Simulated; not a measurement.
Computed with an electronic-structure code on PBE0-D4/def2-TZVP structures; ΔE is electronic, products minus reactants. CBS: MP2 limit from def2 TZ/QZ plus the TZ coupled-cluster correction, frozen cores. Functionals use def2-TZVPP. B3LYP here is the variant with VWN-RPA as its local correlation; programs differ in this. One conformer a species, not always the lowest.

Reaction (redistribution): `C[SiH2][SiH2]C=N` + `FC1(F)C[SiH2]1` → `C[SiH2][SiH2]F` + `N=CC1(F)C[SiH2]1`

`C[SiH2][SiH2]C=N`:

Cartesian coordinates in Å:
```
C 1.716 -0.692 1.014
Si 0.713 0.888 0.933
Si -0.531 1.023 -1.044
C -1.691 -0.473 -1.129
N -1.604 -1.360 -0.223
H 1.043 -1.549 0.969
H 2.289 -0.739 1.943
H 2.416 -0.753 0.178
H -0.229 0.987 2.081
H 1.608 2.081 0.991
H -1.362 2.259 -1.127
H 0.325 1.002 -2.267
H -2.418 -0.556 -1.952
H -2.275 -2.119 -0.368
```

`FC1(F)C[SiH2]1`:

Cartesian coordinates in Å:
```
F -1.265 1.263 0.939
C -0.105 0.643 0.636
F 0.898 1.241 1.316
C 0.150 0.426 -0.838
Si -0.037 -1.161 0.148
H -0.657 0.737 -1.495
H 1.138 0.720 -1.182
H 1.175 -1.947 0.454
H -1.296 -1.922 0.023
```

`C[SiH2][SiH2]F`:

Cartesian coordinates in Å:
```
C -1.092 -1.029 0.888
Si 0.320 -0.748 -0.313
Si 0.797 1.531 -0.573
F -0.521 2.304 -1.083
H -2.000 -0.535 0.535
H -1.302 -2.095 0.995
H -0.848 -0.628 1.875
H 0.000 -1.331 -1.646
H 1.570 -1.399 0.177
H 1.201 2.158 0.716
H 1.874 1.772 -1.571
```

`N=CC1(F)C[SiH2]1`:

Cartesian coordinates in Å:
```
N 0.128 2.109 1.462
C -0.293 1.275 0.612
C 0.303 -0.029 0.282
F 1.357 -0.352 1.099
C -0.649 -1.194 -0.013
Si 0.305 -0.649 -1.499
H 0.967 1.750 1.922
H -1.191 1.522 0.037
H -1.708 -1.000 0.119
H -0.325 -2.127 0.439
H -0.339 0.178 -2.539
H 1.446 -1.483 -1.920
```

(1) Is it downhill or uphill in electronic energy at CCSD(T)/CBS, and by how much? (Estimate.)

(2) What do these levels give: PBE-D4, B3LYP-D4, ωB97X-V, ωB97M-V, B2PLYP, PBE, r2SCAN, PBE0, MP2/def2-TZVPP, CCSD(T)/def2-TZVPP, HF/def2-QZVPP, MP2/CBS(def2)? (Best estimate.)

Largest T1 diagnostic among the species: 0.013.

Results:

(1) The program gave: Downhill: ΔE = -196.1 kJ/mol.

(2) Computed: PBE-D4 -179.4, B3LYP-D4 -189.4, ωB97X-V -186.1, ωB97M-V -186.7, B2PLYP -196.4, PBE -180.6, r2SCAN -193.3, PBE0 -186.3, MP2/def2-TZVPP -205.3, CCSD(T)/def2-TZVPP -191.9, HF/def2-QZVPP -201.1, MP2/CBS(def2) -209.5 kJ/mol.

From PBE to PBE0 (25 % exact exchange), in def2-TZVPP and without D4, ΔE moves by −5.8 kJ/mol.

Wall-clock times of runs on species here (9 to 14 atoms): PBE-D4/def2-TZVPP single point (4 runs), 2.1 to 3.7 s each; B3LYP-D4/def2-TZVPP single point (4 runs), 3.5 to 9 s each; B97M-V/def2-TZVPP single point (2 runs), 6 to 14 s each; wB97M-V/def2-TZVPP single point (4 runs), 8 to 18 s each; PBE0-D4/def2-TZVP relaxation (4 runs), 19 to 39 s each; CCSD(T)/def2-TZVPP single point (4 runs), 68 s to 15 min each. They ran on 2 to 4 threads of various AMD EPYC and Arm Neoverse processors. The hosts were shared with other jobs. The program was a development build.
